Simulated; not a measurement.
Np40+, configuration [Kr] 4d10 4f7.

Method: non-relativistic Kohn-Sham, LB94 model potential, spin-polarised, spherical densities, point nucleus; open shells are filled with parallel spins first (spin-orbit coupling, left out, can overturn this in heavy ions); relativity is left out, which matters for an element this heavy; computed with a radial shooting solver on a logarithmic mesh with Libxc functionals.

Energy parts (hartree):
part                   energy
kinetic            25448.2299
electron-nucleus  -57192.9854
Hartree             6696.9753
(The LB94 potential has no energy functional, so no total or exchange-correlation energy is given.)

Orbitals (lengths in bohr, moments of r in powers of bohr; <r^-3> diverges for s and p1/2):
orbital  occ.  eigenvalue (hartree)  <r^-3>      <r^2>
1s up       1             -3841.736       -  0.0003525
1s down     1             -3841.736       -  0.0003525
2s up       1             -715.5919       -   0.005404
2s down     1             -715.6123       -   0.005405
2p up       3             -694.7826   29230   0.003964
2p down     3             -694.7973   29230   0.003964
3s up       1             -222.9887       -    0.03217
3s down     1             -222.8489       -    0.03209
3p up       3             -212.8090    6698    0.02930
3p down     3             -212.6983    6715    0.02922
3d up       5             -193.7771    1219    0.02211
3d down     5             -193.7294    1221    0.02206
4s up       1             -93.76291       -     0.1337
4s down     1             -93.28722       -     0.1342
4p up       3             -89.02504    1933     0.1322
4p down     3             -88.54295    1919     0.1327
4d up       5             -80.29705   333.9     0.1263
4d down     5             -79.80133   331.9     0.1268
4f up       7             -68.66427   91.48     0.1073
4f down     0             -68.18733   91.78     0.1075
5s up       0             -51.78001       -     0.4104
5s down     0             -51.59471       -     0.4125
5p up       0             -49.55291   762.4     0.4189
5p down     0             -49.37127   757.9     0.4212

The highest occupied level is 4f up at -1868.4 eV. The density falls to 0.001 e/bohr^3 at r = 0.99 bohr. For comparison, the ionisation energy in NIST's Atomic Spectra Database is 1820 eV (theoretical). In exact Kohn-Sham theory the highest level is minus the ionisation energy; the functional's error, spin-orbit coupling or QED terms that a run lacks, the filling of open shells and the uncertainty of a tabulated value can all part the two.

Timing: the calculation behind this took 0.35 s (wall time) on one thread (processor not recorded).
